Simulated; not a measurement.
(NaMe)2 ring (C2H6Na2). Charge 0, multiplicity 1. Geometry r2SCAN-D4/def2-SVP.

```csv
atom,x (Å),y (Å),z (Å)
Na1,1.1567,0.6751,0.0108
C2,-0.7277,1.2226,1.5093
Na3,-1.1714,-0.6619,-0.0285
C4,0.7294,-1.2282,-1.5039
H5,-0.4582,0.9029,2.5403
H6,-0.3943,2.2857,1.4747
H7,-1.8344,1.3436,1.5664
H8,-0.0253,-1.6578,-2.2030
H9,1.4432,-0.7562,-2.2183
H10,1.2820,-2.1258,-1.1479
```

LC-ωPBE has ω = 0.4 bohr⁻¹.

Question: Estimate the orbital energies around the gap (eV) with PBE-D4/def2-SVP, r2SCAN-D4/def2-TZVPD, CAM-B3LYP-D4/def2-TZVP, LC-ωPBE/def2-TZVP, ωB97M-V/def2-TZVP.

Answer: 
```json
{"orbital": "HOMO−13", "PBE-D4/def2-SVP": "-27.51", "r2SCAN-D4/def2-TZVPD": "-28.72", "CAM-B3LYP-D4/def2-TZVP": "-32.64", "LC-ωPBE/def2-TZVP": "-33.37", "ωB97M-V/def2-TZVP": "-33.62"}
{"orbital": "HOMO−12", "PBE-D4/def2-SVP": "-27.46", "r2SCAN-D4/def2-TZVPD": "-28.69", "CAM-B3LYP-D4/def2-TZVP": "-32.59", "LC-ωPBE/def2-TZVP": "-33.32", "ωB97M-V/def2-TZVP": "-33.56"}
{"orbital": "HOMO−11", "PBE-D4/def2-SVP": "-27.44", "r2SCAN-D4/def2-TZVPD": "-28.67", "CAM-B3LYP-D4/def2-TZVP": "-32.56", "LC-ωPBE/def2-TZVP": "-33.29", "ωB97M-V/def2-TZVP": "-33.53"}
{"orbital": "HOMO−10", "PBE-D4/def2-SVP": "-27.35", "r2SCAN-D4/def2-TZVPD": "-28.56", "CAM-B3LYP-D4/def2-TZVP": "-32.48", "LC-ωPBE/def2-TZVP": "-33.19", "ωB97M-V/def2-TZVP": "-33.45"}
{"orbital": "HOMO−9", "PBE-D4/def2-SVP": "-27.35", "r2SCAN-D4/def2-TZVPD": "-28.55", "CAM-B3LYP-D4/def2-TZVP": "-32.47", "LC-ωPBE/def2-TZVP": "-33.18", "ωB97M-V/def2-TZVP": "-33.44"}
{"orbital": "HOMO−8", "PBE-D4/def2-SVP": "-27.31", "r2SCAN-D4/def2-TZVPD": "-28.51", "CAM-B3LYP-D4/def2-TZVP": "-32.45", "LC-ωPBE/def2-TZVP": "-33.15", "ωB97M-V/def2-TZVP": "-33.42"}
{"orbital": "HOMO−7", "PBE-D4/def2-SVP": "-14.47", "r2SCAN-D4/def2-TZVPD": "-15.58", "CAM-B3LYP-D4/def2-TZVP": "-18.60", "LC-ωPBE/def2-TZVP": "-20.31", "ωB97M-V/def2-TZVP": "-19.61"}
{"orbital": "HOMO−6", "PBE-D4/def2-SVP": "-14.44", "r2SCAN-D4/def2-TZVPD": "-15.55", "CAM-B3LYP-D4/def2-TZVP": "-18.57", "LC-ωPBE/def2-TZVP": "-20.26", "ωB97M-V/def2-TZVP": "-19.58"}
{"orbital": "HOMO−5", "PBE-D4/def2-SVP": "-7.60", "r2SCAN-D4/def2-TZVPD": "-8.03", "CAM-B3LYP-D4/def2-TZVP": "-10.59", "LC-ωPBE/def2-TZVP": "-11.98", "ωB97M-V/def2-TZVP": "-11.49"}
{"orbital": "HOMO−4", "PBE-D4/def2-SVP": "-7.54", "r2SCAN-D4/def2-TZVPD": "-7.98", "CAM-B3LYP-D4/def2-TZVP": "-10.53", "LC-ωPBE/def2-TZVP": "-11.92", "ωB97M-V/def2-TZVP": "-11.43"}
{"orbital": "HOMO−3", "PBE-D4/def2-SVP": "-7.49", "r2SCAN-D4/def2-TZVPD": "-7.94", "CAM-B3LYP-D4/def2-TZVP": "-10.51", "LC-ωPBE/def2-TZVP": "-11.90", "ωB97M-V/def2-TZVP": "-11.41"}
{"orbital": "HOMO−2", "PBE-D4/def2-SVP": "-7.46", "r2SCAN-D4/def2-TZVPD": "-7.91", "CAM-B3LYP-D4/def2-TZVP": "-10.48", "LC-ωPBE/def2-TZVP": "-11.87", "ωB97M-V/def2-TZVP": "-11.38"}
{"orbital": "HOMO−1", "PBE-D4/def2-SVP": "-4.34", "r2SCAN-D4/def2-TZVPD": "-4.64", "CAM-B3LYP-D4/def2-TZVP": "-7.15", "LC-ωPBE/def2-TZVP": "-8.50", "ωB97M-V/def2-TZVP": "-8.07"}
{"orbital": "HOMO", "PBE-D4/def2-SVP": "-3.44", "r2SCAN-D4/def2-TZVPD": "-3.84", "CAM-B3LYP-D4/def2-TZVP": "-6.15", "LC-ωPBE/def2-TZVP": "-7.46", "ωB97M-V/def2-TZVP": "-7.02"}
{"orbital": "LUMO", "PBE-D4/def2-SVP": "-1.02", "r2SCAN-D4/def2-TZVPD": "-0.64", "CAM-B3LYP-D4/def2-TZVP": "-0.22", "LC-ωPBE/def2-TZVP": "0.46", "ωB97M-V/def2-TZVP": "-0.08"}
{"orbital": "LUMO+1", "PBE-D4/def2-SVP": "-0.79", "r2SCAN-D4/def2-TZVPD": "-0.33", "CAM-B3LYP-D4/def2-TZVP": "0.00", "LC-ωPBE/def2-TZVP": "0.62", "ωB97M-V/def2-TZVP": "0.11"}
{"orbital": "LUMO+2", "PBE-D4/def2-SVP": "0.40", "r2SCAN-D4/def2-TZVPD": "0.20", "CAM-B3LYP-D4/def2-TZVP": "0.89", "LC-ωPBE/def2-TZVP": "1.57", "ωB97M-V/def2-TZVP": "0.97"}
{"orbital": "LUMO+3", "PBE-D4/def2-SVP": "1.14", "r2SCAN-D4/def2-TZVPD": "0.39", "CAM-B3LYP-D4/def2-TZVP": "1.26", "LC-ωPBE/def2-TZVP": "1.98", "ωB97M-V/def2-TZVP": "1.43"}
{"orbital": "LUMO+4", "PBE-D4/def2-SVP": "1.26", "r2SCAN-D4/def2-TZVPD": "0.62", "CAM-B3LYP-D4/def2-TZVP": "1.44", "LC-ωPBE/def2-TZVP": "2.03", "ωB97M-V/def2-TZVP": "1.43"}
{"orbital": "LUMO+5", "PBE-D4/def2-SVP": "1.40", "r2SCAN-D4/def2-TZVPD": "0.63", "CAM-B3LYP-D4/def2-TZVP": "1.60", "LC-ωPBE/def2-TZVP": "2.19", "ωB97M-V/def2-TZVP": "1.64"}
```

Wall-clock times with 10 atoms in the input: PBE-D4/def2-SVP single point, 1.6 s; LC-wPBE/def2-TZVP single point, 3.4 s; CAM-B3LYP-D4/def2-TZVP single point, 4.2 s; r2SCAN-D4/def2-TZVPD single point, 6 s; wB97M-V/def2-TZVP single point, 9.6 s. They ran on 4 threads of Intel Xeon at 2.5 GHz. Launch command: `dft run in.yaml --threads 4 --pin off --events-out ev --progress --plain --max-ram 3916MiB`. Each time covers all that its run computed. The hosts were shared, so the times are rough. The program was a development build.
